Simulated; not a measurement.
Isomers

Structures of C₃H₅Si (charge +1), singlet, relaxed at PBE0-D4/def2-TZVP (vibrations not checked; lower isomers may exist, and structures with a doubtful reference or unclear bonds are left out). Basis: def2-TZVPP; cores frozen in the correlated methods. B3LYP uses VWN-RPA correlation.

Question: Rank them by CCSD(T) energy, lowest first, and give each one's height above the lowest. Links in brackets join atoms within 1.22 times the sum of their covalent radii (1.1 for two metals). (To be estimated.)
A.
C₃H₅Si ([CH2][C][C][SiH3]), total charge +1
```
9
angstrom
C -0.0254 2.1842 -0.9927
C -0.0089 0.9819 -0.4186
C 0.0061 -0.1368 0.1159
Si 0.0234 -1.8517 0.8639
H 0.0427 3.0904 -0.3916
H -0.1076 2.2844 -2.0746
H -1.2698 -2.3927 0.3842
H 1.1971 -2.4537 0.1891
H 0.1424 -1.7059 2.3244
```
B.
C₃H₅Si ([CH2][CH][Si][CH2]), total charge +1
```
9
angstrom
C 0.6634 1.9280 -0.1414
C 0.1415 0.8147 -0.6806
Si -0.1455 -0.6314 0.3481
C -0.6896 -2.2260 0.5033
H 0.9315 2.0105 0.9072
H 0.8383 2.8067 -0.7563
H -0.1212 0.7508 -1.7338
H -1.6551 -2.4186 0.9711
H 0.0367 -3.0349 0.5824
```
C.
C₃H₅Si ([CH3][Si]1[CH][CH]1), total charge +1
```
9
angstrom
C 0.9168 0.1673 -1.5213
Si 0.0056 -0.0003 -0.0501
C -0.2854 0.8346 -1.5472
C -0.3433 -0.5520 1.6515
H -0.7990 1.4449 -2.2805
H 1.7303 0.0407 -2.2257
H 0.2205 -1.4612 1.8705
H -0.0287 0.2456 2.3341
H -1.4167 -0.7196 1.7688
```

Answer: By the calculation: C (0.00 kcal/mol), B (28.13 kcal/mol), A (36.79 kcal/mol). Heights count from the lowest.

Question: Do PBE-D4, r2SCAN-D4, PBE0-D4, B3LYP-D4, wB97M-V, HF, MP2 give the same order? (A judgement: the text doesn't fix the answer.)

Answer: By the calculation: Lowest first: HF C < A < B. The others agree with CCSD(T).

T1 diagnostic: at most 0.021. The restricted Hartree–Fock reference is unstable towards an unrestricted one at one or more of these structures. A large double-excitation amplitude points to some diradical character; no triplet was computed.

For scale, one of the runs: CCSD(T)/def2-TZVPP, 205 basis functions, launched by `dft run in.yaml --threads 2 --pin off --events-out ev --progress --plain --max-ram 4352MiB`. The run took 59 s on 2 CPU threads of an Intel Xeon Platinum 8259CL (shared host), with 2.6 GiB of host memory at its peak.
